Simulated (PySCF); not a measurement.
B3LYP has the VWN-RPA correlation part, as in Gaussian. 

These are PySCF with B3LYP-D3(BJ)/def2-TZVP values and carry that method's errors.

```python
import json, numpy as np
from pyscf import gto, dft
from fastk import lowrank_exchange
atoms = """
N     -2.181796    -0.986937    -0.013718
C     -1.216033    -0.366784    -0.006493
C     -0.003762     0.451752     0.002826
C      1.221974    -0.346533     0.002030
N      2.197932    -0.950557     0.001595
H     -0.006124     1.105065    -0.873720
H     -0.012190     1.093995     0.887479
"""
def scf(charge, spin, dm0=None):
    mol = gto.M(atom=atoms, basis='def2-tzvp', ecp={}, charge=charge, spin=spin, verbose=4, max_memory=3780)
    mf = dft.KS(mol, xc='b3lyp').density_fit(auxbasis="def2-universal-jkfit")
    mf.disp = 'd3bj'
    mf.grids.level = 3
    mf.conv_tol = 1e-8
    mf.max_cycle = 60
    mf.kernel(dm0)
    if not mf.converged:
        mf = mf.newton().run(mf.mo_coeff, mf.mo_occ).undo_soscf()
    return mf
mf = scf(0, 0)
lowrank_exchange(mf)  # same exchange matrices as the stock routine, built faster for response steps
e, occ = np.ravel(mf.mo_energy), np.ravel(mf.mo_occ)
ev = 27.211386245988
occupied, empty = np.sort(e[occ > 0]) * ev, np.sort(e[occ == 0]) * ev
print("highest occupied levels (eV):", np.round(occupied[-6:], 3))
print("lowest empty levels (eV):", np.round(empty[:6], 3))
res = dict(converged=bool(mf.converged), energy=mf.e_tot, dispersion=float(mf.get_dispersion()) if mf.do_disp() else 0.0, nlc=bool(mf.do_nlc()), nao=mf.mol.nao, cycles=mf.cycles,
           occupied=occupied[-8:].tolist(), empty=empty[:8].tolist(), dipole=mf.dip_moment().tolist(), s2=float(mf.spin_square()[0]),
           mulliken=mf.mulliken_pop(verbose=3)[1].tolist(), meta_lowdin=mf.mulliken_meta(verbose=3)[1].tolist())
mf.grids = dft.gen_grid.Grids(mf.mol).set(level=1).build()  # coarser grid for the response steps
for singlet, n in ((True, 6), (False, 3)):
    td = mf.TDA(); td.singlet = singlet; td.nstates = n; td.conv_tol = 1e-4; td.kernel(); td.analyze(verbose=3)
    res["singlets" if singlet else "triplets"] = dict(e=(td.e * ev).tolist(), converged=np.ravel(td.converged).tolist(), f=td.oscillator_strength().tolist() if singlet else None)
dm = mf.make_rdm1()
res["vertical"] = []
for charge, spin in [(1, 1)]:
    ion = scf(charge, spin, np.array([dm / 2, dm / 2]) if dm.ndim == 2 else dm.sum(0))
    res["vertical"].append(dict(charge=charge, spin=spin, energy=ion.e_tot, converged=bool(ion.converged), s2=float(ion.spin_square()[0]), homo=float(np.ravel(ion.mo_energy)[np.ravel(ion.mo_occ) > 0].max() * ev)))
json.dump(res, open("result.json", "w"))
```

Output (fastk is a local helper that only speeds up exchange builds; the second block of atomic charges is the meta-Löwdin one):

```
nuclear repulsion = 125.269082982127
number of shells = 63
number of NR pGTOs = 246
number of NR cGTOs = 167
basis = def2-tzvp
ecp = {}

******** <class 'pyscf.df.df_jk.DFRKS'> ********
method = DFRKS
initial guess = minao
damping factor = 0
level_shift factor = 0
DIIS = <class 'pyscf.scf.diis.CDIIS'>
diis_start_cycle = 1
diis_space = 8
diis_damp = 0
SCF conv_tol = 1e-08
SCF conv_tol_grad = None
SCF max_cycles = 60
direct_scf = False
XC library pyscf.dft.libxc version 7.1.2
    S. Lehtola, C. Steigemann, M. J. T. Oliveira, and M. A. L. Marques,  SoftwareX 7, 1–5 (2018)
XC functionals = b3lyp
    P. J. Stephens, F. J. Devlin, C. F. Chabalowski, and M. J. Frisch,  J. Phys. Chem. 98, 11623 (1994)
radial grids:
    Treutler-Ahlrichs [JCP 102, 346 (1995); DOI:10.1063/1.469408] (M4) radial grids

becke partition: Becke, JCP 88, 2547 (1988); DOI:10.1063/1.454033
grids dens level: 3
symmetrized grids: False
small_rho_cutoff = 0
Initial guess from minao.
tot grids = 89776
******** <class 'pyscf.df.df.DF'> ********
auxbasis = def2-universal-jkfit
Calc dispersion correction with DFTD3.
Parameters: xc=b3lyp, version=d3bj, atm=False
init E= -225.665412915722
  HOMO = -0.365349490731823  LUMO = -0.0561262647061081  gap/eV = 8.41439
cycle= 1 E= -224.975795896944  delta_E= 0.69  |g|= 0.642  |ddm|= 2.32
  HOMO = -0.285773334073524  LUMO = -0.0462697908619053  gap/eV = 6.51722
cycle= 2 E= -224.40142457424  delta_E= 0.574  |g|= 1.72  |ddm|= 2.24
  HOMO = -0.350158934780876  LUMO = -0.0208485991161396  gap/eV = 8.96099
cycle= 3 E= -225.074629137848  delta_E= -0.673  |g|= 0.0726  |ddm|= 1.63
  HOMO = -0.366855166946245  LUMO = -0.0322448778221311  gap/eV = 9.10521
cycle= 4 E= -225.075696048047  delta_E= -0.00107  |g|= 0.0343  |ddm|= 0.147
  HOMO = -0.362115344010985  LUMO = -0.0272928367384597  gap/eV = 9.11098
cycle= 5 E= -225.075986987268  delta_E= -0.000291  |g|= 0.00188  |ddm|= 0.0293
  HOMO = -0.362081273220771  LUMO = -0.0272576707175415  gap/eV = 9.11101
cycle= 6 E= -225.075987669103  delta_E= -6.82e-07  |g|= 0.000769  |ddm|= 0.00273
  HOMO = -0.362116973217391  LUMO = -0.0272880341905665  gap/eV = 9.11116
cycle= 7 E= -225.075987790536  delta_E= -1.21e-07  |g|= 0.000254  |ddm|= 0.000704
  HOMO = -0.362115457338821  LUMO = -0.0272883303353033  gap/eV = 9.11111
cycle= 8 E= -225.075987802271  delta_E= -1.17e-08  |g|= 8.18e-05  |ddm|= 0.000189
  HOMO = -0.36211647644709  LUMO = -0.0272884340079782  gap/eV = 9.11114
cycle= 9 E= -225.07598780387  delta_E= -1.6e-09  |g|= 1.32e-05  |ddm|= 7.6e-05
  HOMO = -0.362116980993134  LUMO = -0.0272884204157678  gap/eV = 9.11115
Extra cycle  E= -225.075987803729  delta_E= 1.41e-10  |g|= 2.93e-05  |ddm|= 2.5e-05
converged SCF energy = -225.075987803729
highest occupied levels (eV): [-10.973 -10.852 -10.422 -10.312 -10.068  -9.854]
lowest empty levels (eV): [-0.743 -0.489 -0.094  0.204  0.331  2.045]
Calc dispersion correction with DFTD3.
Parameters: xc=b3lyp, version=d3bj, atm=False
Dipole moment(X, Y, Z, Debye): -0.03214,  3.85398,  0.02411
 ** Mulliken atomic charges  **
charge of    0N =      0.04125
charge of    1C =     -0.20928
charge of    2C =     -0.01907
charge of    3C =     -0.20926
charge of    4N =      0.04124
charge of    5H =      0.17756
charge of    6H =      0.17756
 ** Mulliken atomic charges  **
charge of    0N =     -0.18503
charge of    1C =      0.11233
charge of    2C =     -0.22518
charge of    3C =      0.11234
charge of    4N =     -0.18504
charge of    5H =      0.18529
charge of    6H =      0.18529
tot grids = 30728

******** <class 'pyscf.tdscf.rks.TDA'> for <class 'pyscf.df.df_jk.DFRKS'> ********
nstates = 6 singlet
deg_eia_thresh = 1.000e-03
wfnsym = None
conv_tol = 0.0001
eigh lindep = 1e-12
eigh level_shift = 0
eigh max_cycle = 100

Excitation energies (eV)
[7.53801941 7.81760738 7.9515751  7.99043109 8.03127442 8.15683019]

** Singlet excitation energies and oscillator strengths **
Excited State   1:      7.53802 eV    164.48 nm  f=0.0014
Excited State   2:      7.81761 eV    158.60 nm  f=0.0000
Excited State   3:      7.95158 eV    155.92 nm  f=0.0069
Excited State   4:      7.99043 eV    155.17 nm  f=0.0069
Excited State   5:      8.03127 eV    154.38 nm  f=0.0000
Excited State   6:      8.15683 eV    152.00 nm  f=0.0017

******** <class 'pyscf.tdscf.rks.TDA'> for <class 'pyscf.df.df_jk.DFRKS'> ********
nstates = 3 triplet
deg_eia_thresh = 1.000e-03
wfnsym = None
conv_tol = 0.0001
eigh lindep = 1e-12
eigh level_shift = 0
eigh max_cycle = 100

Excitation energies (eV)
[6.37030688 6.38764031 6.82886144]

** Triplet excitation energies and oscillator strengths **
Excited State   1:      6.37031 eV    194.63 nm  f=0.0000
Excited State   2:      6.38764 eV    194.10 nm  f=0.0000
Excited State   3:      6.82886 eV    181.56 nm  f=0.0000

nuclear repulsion = 125.269082982127
number of shells = 63
number of NR pGTOs = 246
number of NR cGTOs = 167
basis = def2-tzvp
ecp = {}

******** <class 'pyscf.df.df_jk.DFUKS'> ********
method = DFUKS
initial guess = minao
damping factor = 0
level_shift factor = 0
DIIS = <class 'pyscf.scf.diis.CDIIS'>
diis_start_cycle = 1
diis_space = 8
diis_damp = 0
SCF conv_tol = 1e-08
SCF conv_tol_grad = None
SCF max_cycles = 60
direct_scf = False
number electrons alpha = 17  beta = 16
XC library pyscf.dft.libxc version 7.1.2
    S. Lehtola, C. Steigemann, M. J. T. Oliveira, and M. A. L. Marques,  SoftwareX 7, 1–5 (2018)
XC functionals = b3lyp
    P. J. Stephens, F. J. Devlin, C. F. Chabalowski, and M. J. Frisch,  J. Phys. Chem. 98, 11623 (1994)
radial grids:
    Treutler-Ahlrichs [JCP 102, 346 (1995); DOI:10.1063/1.469408] (M4) radial grids

becke partition: Becke, JCP 88, 2547 (1988); DOI:10.1063/1.454033
grids dens level: 3
symmetrized grids: False
small_rho_cutoff = 0
tot grids = 89776
******** <class 'pyscf.df.df.DF'> ********
auxbasis = def2-universal-jkfit
Calc dispersion correction with DFTD3.
Parameters: xc=b3lyp, version=d3bj, atm=False
init E= -225.075987803729
  alpha nocc = 17  HOMO = -0.362116082830182  LUMO = -0.027288846390817
  beta  nocc = 16  HOMO = -0.369995916883227  LUMO = -0.362116082830182

WARN: HOMO -0.362116082830182 >= LUMO -0.362116082830182

cycle= 1 E= -224.597085648156  delta_E= 0.479  |g|= 0.201  |ddm|= 0.412
  alpha nocc = 17  HOMO = -0.678261029664599  LUMO = -0.311599056405271
  beta  nocc = 16  HOMO = -0.655434651710493  LUMO = -0.596205986534855
  HOMO = -0.65543465171  LUMO = -0.596205986535  gap/eV = 1.61169
cycle= 2 E= -224.607995061103  delta_E= -0.0109  |g|= 0.182  |ddm|= 0.586
  alpha nocc = 17  HOMO = -0.631201389342363  LUMO = -0.273044803807652
  beta  nocc = 16  HOMO = -0.608007564126843  LUMO = -0.553449118365069
  HOMO = -0.608007564127  LUMO = -0.553449118365  gap/eV = 1.48461
cycle= 3 E= -224.619726228746  delta_E= -0.0117  |g|= 0.0838  |ddm|= 0.163
  alpha nocc = 17  HOMO = -0.628480251712853  LUMO = -0.267329580221069
  beta  nocc = 16  HOMO = -0.60276910858954  LUMO = -0.548092967879303
  HOMO = -0.60276910859  LUMO = -0.548092967879  gap/eV = 1.48781
cycle= 4 E= -224.622770407329  delta_E= -0.00304  |g|= 0.0252  |ddm|= 0.0539
  alpha nocc = 17  HOMO = -0.627570546897444  LUMO = -0.26614009821653
  beta  nocc = 16  HOMO = -0.601014586518633  LUMO = -0.545210243086874
  HOMO = -0.601014586519  LUMO = -0.545210243087  gap/eV = 1.51851
cycle= 5 E= -224.623037324683  delta_E= -0.000267  |g|= 0.00798  |ddm|= 0.019
  alpha nocc = 17  HOMO = -0.626959710893143  LUMO = -0.265874868708659
  beta  nocc = 16  HOMO = -0.600272272699759  LUMO = -0.544713806806232
  HOMO = -0.6002722727  LUMO = -0.544713806806  gap/eV = 1.51182
cycle= 6 E= -224.623076225078  delta_E= -3.89e-05  |g|= 0.00293  |ddm|= 0.00658
  alpha nocc = 17  HOMO = -0.626994742811259  LUMO = -0.265871147342644
  beta  nocc = 16  HOMO = -0.600242935914373  LUMO = -0.544553744480044
  HOMO = -0.600242935914  LUMO = -0.54455374448  gap/eV = 1.51538
cycle= 7 E= -224.623067638589  delta_E= 8.59e-06  |g|= 0.00531  |ddm|= 0.00605
  alpha nocc = 17  HOMO = -0.627070236084415  LUMO = -0.265882156063188
  beta  nocc = 16  HOMO = -0.600259635000969  LUMO = -0.544526034208321
  HOMO = -0.600259635001  LUMO = -0.544526034208  gap/eV = 1.51659
cycle= 8 E= -224.623085775332  delta_E= -1.81e-05  |g|= 0.00168  |ddm|= 0.00528
  alpha nocc = 17  HOMO = -0.627186525269736  LUMO = -0.265923234853688
  beta  nocc = 16  HOMO = -0.600321910533723  LUMO = -0.544517242847018
  HOMO = -0.600321910534  LUMO = -0.544517242847  gap/eV = 1.51852
cycle= 9 E= -224.623088669271  delta_E= -2.89e-06  |g|= 0.000328  |ddm|= 0.00202
  alpha nocc = 17  HOMO = -0.627174983626175  LUMO = -0.265889165020541
  beta  nocc = 16  HOMO = -0.600310374959984  LUMO = -0.544480841175332
  HOMO = -0.60031037496  LUMO = -0.544480841175  gap/eV = 1.51920
cycle= 10 E= -224.623088924055  delta_E= -2.55e-07  |g|= 0.000139  |ddm|= 0.000746
  alpha nocc = 17  HOMO = -0.627172120098337  LUMO = -0.265877012131004
  beta  nocc = 16  HOMO = -0.600306619931389  LUMO = -0.544477932297472
  HOMO = -0.600306619931  LUMO = -0.544477932297  gap/eV = 1.51918
cycle= 11 E= -224.623088963816  delta_E= -3.98e-08  |g|= 8.04e-05  |ddm|= 0.000309
  alpha nocc = 17  HOMO = -0.627190979729738  LUMO = -0.265890016846282
  beta  nocc = 16  HOMO = -0.600322722356014  LUMO = -0.544491823092518
  HOMO = -0.600322722356  LUMO = -0.544491823093  gap/eV = 1.51924
cycle= 12 E= -224.623088969026  delta_E= -5.21e-09  |g|= 6.99e-05  |ddm|= 0.000127
  alpha nocc = 17  HOMO = -0.627185710631995  LUMO = -0.265881142712648
  beta  nocc = 16  HOMO = -0.600314236536977  LUMO = -0.544483850191039
  HOMO = -0.600314236537  LUMO = -0.544483850191  gap/eV = 1.51922
Extra cycle  E= -224.623088957672  delta_E= 1.14e-08  |g|= 0.000157  |ddm|= 0.000153
converged SCF energy = -224.623088957672  <S^2> = 0.75706843  2S+1 = 2.007056
```

Cost: around 90 core-seconds (rough).
